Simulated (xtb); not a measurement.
C₆H₁₄N, doublet, geometry from GFN2-xTB, atoms displaced at random by about 0.05 Å a coordinate. Base run: xtb with GFN1-xTB.

The xtb input:
```
$ xtb mol.xyz --gfn 1 --uhf 1 --opt --json

# file mol.xyz
21

C      1.94949740     1.13009330     0.51221190
C      1.12013494    -0.20294055     0.19759321
C      2.05426466    -1.21719419    -0.42156305
N      0.06035980     0.11707567    -0.37160215
C     -1.32160989     0.14213610     0.29573746
C     -2.01449538     1.28913699    -0.24847830
C     -2.01388540    -1.06611023    -0.00569880
H      2.14564265     1.47336174    -0.44756990
H      1.37749952     1.77699387     1.22334426
H      2.89297643     0.82631938     0.96174193
H      1.01568980    -0.67719673     1.28422967
H      1.43905813    -2.08134919    -0.62133446
H      3.01408587    -1.41592596     0.00454922
H      2.25508715    -0.75446426    -1.56439191
H     -1.13083276     0.20432478     1.24764639
H     -2.89373294     1.31195113     0.19763029
H     -2.09394506     1.21335486    -1.27304479
H     -1.55975686     2.32724071    -0.13480286
H     -1.53205807    -2.07628981     0.50997760
H     -2.12847802    -1.17923140    -1.04462400
H     -2.92139574    -1.04645986     0.61685576
```

Each row names what was changed in the base input (with any setting that the change needs).

```csv
change,ΔE vs base (kJ/mol),optimiser steps
base,0.00,14
opt level = crude,0.61,5
alpb = ether,-23.18,21
engine = inertial,0.18,-
engine = lbfgs,-0.22,-
opt level = extreme,-0.21,94
alpb = cs2,-19.06,15
opt level = loose,0.15,7
opt level = vtight,-0.19,44
opt level = tight,-0.18,42
```
